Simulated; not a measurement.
Og, configuration [Rn] 5f14 6d10 7s2 7p6 (a chosen configuration; the ground configuration is not known). All-electron calculation, Dirac Kohn-Sham, LDA (Slater exchange, Perdew-Zunger correlation), spin-unpolarised, spherical densities, point nucleus. Program: a radial shooting solver on a logarithmic mesh with Libxc functionals.

Unscreened Slater integrals over Kohn-Sham orbitals (eV). Large and small components are both included.

\begin{tabular}{lr}
integral & value \\ \hline
F0(7p3/2,7p3/2) & 8.2669 \\
F2(7p3/2,7p3/2) & 4.4454 \\
F0(7p3/2,7p1/2) & 9.4812 \\
G2(7p3/2,7p1/2) & 3.8603 \\
F0(7p3/2,7s1/2) & 9.8383 \\
G1(7p3/2,7s1/2) & 3.6657 \\
F0(7p3/2,6d5/2) & 10.255 \\
F2(7p3/2,6d5/2) & 3.2707 \\
G1(7p3/2,6d5/2) & 1.1377 \\
G3(7p3/2,6d5/2) & 0.97941 \\
F0(7p1/2,7p1/2) & 11.777 \\
F0(7p1/2,7s1/2) & 12.608 \\
G1(7p1/2,7s1/2) & 8.5010 \\
F0(7p1/2,6d5/2) & 13.712 \\
G3(7p1/2,6d5/2) & 3.2430 \\
F0(7s1/2,7s1/2) & 13.694 \\
F0(7s1/2,6d5/2) & 15.277 \\
G2(7s1/2,6d5/2) & 5.4579 \\
F0(6d5/2,6d5/2) & 18.217 \\
F2(6d5/2,6d5/2) & 9.8220 \\
F4(6d5/2,6d5/2) & 6.6823 \\
\end{tabular}

Run time: the calculation behind this took 0.24 s of wall time on one thread of Arm Neoverse V2. The host was shared, so the time is rough.
